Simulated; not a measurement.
Reaction (formal exchange of groups at the Si–C bond): `F[C@H](Cl)[Si@@H]1CO1` + `C=C(C)S[SiH3]` → `[SiH3]S[SiH]1CO1` + `C=C(C)C(F)Cl`

Calculated with an electronic-structure code (gas phase, PBE0-D4/def2-TZVP geometries, no zero-point term in ΔE). CCSD(T)/CBS is the MP2 limit (def2-TZVPP, def2-QZVPP) plus CCSD(T) − MP2 in def2-TZVPP, frozen cores. DFT in def2-TZVPP. Each species was taken in one conformer, which may not be the lowest.

`F[C@H](Cl)[Si@@H]1CO1`:

Z-matrix (Å, degrees):
```
C
Cl 1 1.770
Si 1 1.901 2 110.7
F 1 1.373 2 109.8 3 -121.4
H 1 1.093 2 106.3 3 122.7
C 3 1.800 1 121.7 2 25.3
O 3 1.651 1 117.8 2 -33.5
H 3 1.478 1 110.3 2 -173.4
H 6 1.088 3 121.9 1 158.9
H 6 1.087 3 121.4 1 -2.3
```

`C=C(C)S[SiH3]`:

Z-matrix (Å, degrees):
```
C
C 1 1.492
H 1 1.093 2 110.5
H 1 1.092 2 111.0 3 120.9
H 1 1.094 2 110.7 3 -118.1
S 2 1.793 1 115.1 3 57.8
C 2 1.328 1 124.5 3 -120.6
Si 6 2.130 2 96.4 1 99.6
H 7 1.085 2 120.4 1 -0.7
H 7 1.083 2 121.8 1 179.1
H 8 1.486 6 110.2 2 -52.1
H 8 1.485 6 111.4 2 68.7
H 8 1.485 6 106.6 2 -171.6
```

`[SiH3]S[SiH]1CO1`:

```xyz
11

Si   -1.388    1.915   -0.522
S     0.458    0.969   -1.072
Si    0.368   -0.644    0.282
C     1.703   -1.841    0.428
O     0.454   -2.187   -0.300
H    -1.529    3.062   -1.451
H    -2.529    0.980   -0.679
H    -1.338    2.396    0.880
H    -0.627   -0.395    1.346
H     2.571   -1.803   -0.227
H     1.856   -2.450    1.316
```

`C=C(C)C(F)Cl`:

Cartesian coordinates in Å:
```
C -0.760 0.701 -1.172
C -0.085 0.145 -0.175
C 0.476 0.903 0.983
C 0.188 -1.324 -0.174
F -0.224 -1.931 -1.313
Cl -0.636 -2.119 1.208
H -0.942 1.769 -1.187
H -1.145 0.113 -1.995
H 0.016 0.582 1.921
H 0.308 1.972 0.861
H 1.554 0.733 1.080
H 1.250 -1.542 -0.036
```

| level | ΔE (kcal/mol) |
| --- | --- |
| B2PLYP | -28.9 |
| PBE0 | -29.5 |
| MP2/CBS(def2) | -29.7 |
| CCSD/CBS(def2) | -29.5 |

Q: What does CCSD(T)/CBS give? (Estimate.)

A: Computed: -29.2 kcal/mol. The listed levels differ from it by 0.3, -0.3, -0.5, -0.3 kcal/mol.

Largest T1 diagnostic among the species: 0.013.

From PBE to PBE0 (25 % exact exchange), in def2-TZVPP and without D4, ΔE moves by −1.8 kcal/mol. In def2-TZVPP, CCSD(T) changes the Hartree–Fock value by +2.1 kcal/mol (the triples alone add +0.4 kcal/mol) and MP2 changes it by +1.6 kcal/mol.

CCSD(T)/CBS has its own doubt, a few kJ/mol and more with outer-core shells, so smaller differences from it don't rank the levels.

Wall-clock times of runs on species here (10 to 13 atoms): PBE0-D4/def2-TZVPP single point (4 runs), 2.7 to 5 s each; MP2/def2-QZVPP single point (4 runs), 18 to 46 s each; PBE0-D4/def2-TZVP relaxation (4 runs), 50 s to 1.7 min each; CCSD(T)/def2-TZVPP single point (4 runs), 92 s to 6 min each; PBE0-D4/def2-TZVP vibrational analysis, 4.3 min. They ran on 4 threads of various Arm Neoverse and Intel Xeon processors. The hosts were shared, and the program was a development build.
